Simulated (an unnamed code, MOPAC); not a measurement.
Species: C$_{4}$H$_{8}$O, net charge 0, singlet state. SMILES: C(C=O)(C)C

Atoms: C1, C2, C3, C4, O5, H6, H7, H8, H9, H10, H11, H12, H13. Bonds: C1-C2, C1-H6, C1-H7, C1-H8, C2-C3, C2-C4, C2-H9, C3-H10, C3-H11, C3-H12, C4-O5, C4-H13.

Bond lengths (Å) and angles (degrees) optimised at AM1 with MOPAC; PM3 with MOPAC; HF/STO-3G with the unnamed code; B3LYP/6-31G* with the unnamed code, each started from the B3LYP-D3(BJ)/def2-TZVP structure (unnamed code) of the last column. A row stands for all coordinates that are equal there; 13 of 29 kinds are shown. 6-31G* holds six Cartesian d functions. No wavenumbers were computed at HF/STO-3G, so these may be saddle points.

```json
[
 {"coordinate": "C1-C2", "AM1": "1.514", "PM3": "1.517", "HF/STO-3G": "1.542", "B3LYP/6-31G*": "1.529", "B3LYP-D3(BJ)/def2-TZVP": "1.522"},
 {"coordinate": "C1-H6", "AM1": "1.116", "PM3": "1.098", "HF/STO-3G": "1.086", "B3LYP/6-31G*": "1.095", "B3LYP-D3(BJ)/def2-TZVP": "1.091"},
 {"coordinate": "C1-H7", "AM1": "1.117", "PM3": "1.098", "HF/STO-3G": "1.086", "B3LYP/6-31G*": "1.094", "B3LYP-D3(BJ)/def2-TZVP": "1.090"},
 {"coordinate": "C2-C3", "AM1": "1.513", "PM3": "1.520", "HF/STO-3G": "1.547", "B3LYP/6-31G*": "1.542", "B3LYP-D3(BJ)/def2-TZVP": "1.536"},
 {"coordinate": "C2-C4", "AM1": "1.507", "PM3": "1.518", "HF/STO-3G": "1.547", "B3LYP/6-31G*": "1.518", "B3LYP-D3(BJ)/def2-TZVP": "1.511"},
 {"coordinate": "C2-H9", "AM1": "1.129", "PM3": "1.118", "HF/STO-3G": "1.092", "B3LYP/6-31G*": "1.104", "B3LYP-D3(BJ)/def2-TZVP": "1.099"},
 {"coordinate": "C3-H11", "AM1": "1.117", "PM3": "1.098", "HF/STO-3G": "1.086", "B3LYP/6-31G*": "1.096", "B3LYP-D3(BJ)/def2-TZVP": "1.092"},
 {"coordinate": "C4-O5", "AM1": "1.231", "PM3": "1.208", "HF/STO-3G": "1.217", "B3LYP/6-31G*": "1.211", "B3LYP-D3(BJ)/def2-TZVP": "1.203"},
 {"coordinate": "C1-C2-C3", "AM1": "111.0", "PM3": "110.6", "HF/STO-3G": "111.9", "B3LYP/6-31G*": "113.1", "B3LYP-D3(BJ)/def2-TZVP": "112.9"},
 {"coordinate": "C1-C2-C4", "AM1": "111.0", "PM3": "113.5", "HF/STO-3G": "111.2", "B3LYP/6-31G*": "112.1", "B3LYP-D3(BJ)/def2-TZVP": "112.6"},
 {"coordinate": "C3-C2-C4", "AM1": "110.9", "PM3": "109.5", "HF/STO-3G": "109.8", "B3LYP/6-31G*": "109.4", "B3LYP-D3(BJ)/def2-TZVP": "109.1"},
 {"coordinate": "C2-C4-O5", "AM1": "123.3", "PM3": "124.5", "HF/STO-3G": "124.7", "B3LYP/6-31G*": "125.3", "B3LYP-D3(BJ)/def2-TZVP": "125.5"},
 {"coordinate": "C2-C1-H6", "AM1": "110.6", "PM3": "111.6", "HF/STO-3G": "110.7", "B3LYP/6-31G*": "110.8", "B3LYP-D3(BJ)/def2-TZVP": "110.6"}
]
```

Mean signed difference of all 12 bond lengths from B3LYP-D3(BJ)/def2-TZVP: AM1 0.015 Å, PM3 0.004 Å, HF/STO-3G 0.003 Å, B3LYP/6-31G* 0.005 Å.
